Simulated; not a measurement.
Excited configurations of the dubnium ion Db+: one electron is placed in a higher orbital outside [Rn] 5f14 6d2 7s1. The ground configuration is [Rn] 5f14 6d2 7s2. All-electron calculation, scalar-relativistic Kohn-Sham, PBEsol, spin-polarised, spherical densities, finite nucleus; open shells are filled with parallel spins first (spin-orbit coupling, left out, can overturn this in heavy ions); Fermi nuclear charge, rms radius 5.96 fm (estimated from 0.836 A^(1/3) + 0.57 fm). Program: a radial shooting solver on a logarithmic mesh with Libxc functionals. Excitation = E - E(ground); binding = E(ion) - E, where the ion is the core of charge +2; n* = 2/sqrt(2 binding) in atomic units, and the quantum defect is n - n*.

\begin{tabular}{lrrrr}
outer orbital & excitation (eV) & binding (eV) & n* & eigenvalue (eV) \\ \hline
6f & 12.252 & 3.765 & 3.802 & -2.606 \\
7p & 5.407 & 10.610 & 2.265 & -8.046 \\
7d & 10.737 & 5.279 & 3.211 & -3.950 \\
7f & 13.404 & 2.612 & 4.564 & -1.947 \\
\end{tabular}

The Delta-SCF ionisation energy is 16.017 eV (NIST Atomic Spectra Database: 14 eV, theoretical). Self-interaction in the functional shifts the binding energies and quantum defects, so they are the method's values and not measured ones. Open shells are spherical and high-spin; term and fine-structure splittings are not resolved. Spin-orbit splitting is averaged out at the scalar-relativistic level.

Time and hardware: 6 timed runs behind this took 0.64 to 0.79 s of wall time each (median 0.68 s), on one thread (processor not recorded).
